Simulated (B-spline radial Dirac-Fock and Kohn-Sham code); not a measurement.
# Ionisation of each subshell: At²⁴⁺

System: the At²⁴⁺ ion, [Kr] 4d10 4f14 5s1; nuclear rms radius 5.5391 fm (A = 210).

The computed values come from a radial B-spline solver: relaxed Dirac-Fock hole states (ΔSCF) with Breit and QED corrections and a finite nucleus. Correlation energy is missing from these numbers. Energies are counted from the vacuum level. Subshells whose hole state is unreliable or did not converge are left out.

All terms are in eV, carry their sign (relaxation lowers the binding energy) and add up to the binding energy; ⟨r⟩ is the mean radius of the orbital in the initial state.

```
  subshell  −ε (Koopmans)  relaxation    Breit      QED  binding energy  ⟨r⟩ (bohr)
    K (1s)        97020.8      -84.44  -364.80  -193.76         96377.8       0.015
   L1 (2s)        18253.0      -46.09   -43.61   -30.55         18132.8       0.064
L2 (2p1/2)        17549.1      -50.96   -72.06    -1.37         17424.7       0.052
L3 (2p3/2)        14943.4      -46.40   -40.79    -3.66         14852.6       0.061
   M1 (3s)         4983.7      -21.78    -8.57    -7.21          4946.2       0.165
M2 (3p1/2)         4666.8      -22.74   -14.42    -0.54          4629.1       0.156
M3 (3p3/2)         4071.1      -20.32    -7.67    -0.98          4042.1       0.172
M4 (3d3/2)         3562.4      -23.45    -6.53     0.49          3532.9       0.150
M5 (3d5/2)         3438.0      -22.62    -4.35     0.17          3411.2       0.155
N2 (4p1/2)         1520.0       -5.20    -3.49    -0.12          1511.2       0.361
N3 (4p3/2)         1367.2       -4.17    -1.73    -0.24          1361.1       0.393
N4 (4d3/2)         1139.9       -4.34    -1.26     0.12          1134.4       0.392
N5 (4d5/2)         1110.8       -4.02    -0.75     0.05          1106.1       0.402
N6 (4f5/2)          813.4       -4.49    -0.23     0.10           808.8       0.395
N7 (4f7/2)          806.4       -4.32     0.00     0.07           802.1       0.400
   O1 (5s)          729.5       -0.43    -0.65    -0.55           727.9       0.719
```

For the deepest level, K (1s), the Breit terms make up -0.379 % of the binding energy, QED -0.201 % and orbital relaxation -0.088 %.

Going to the tabulated ground configuration of the next ion removes an electron from O1 (5s), computed at 727.9 eV. NIST lists 750 ± 40 eV as the ionisation energy of this species (theoretical), +22.14 eV from the computed value, within the stated uncertainty.
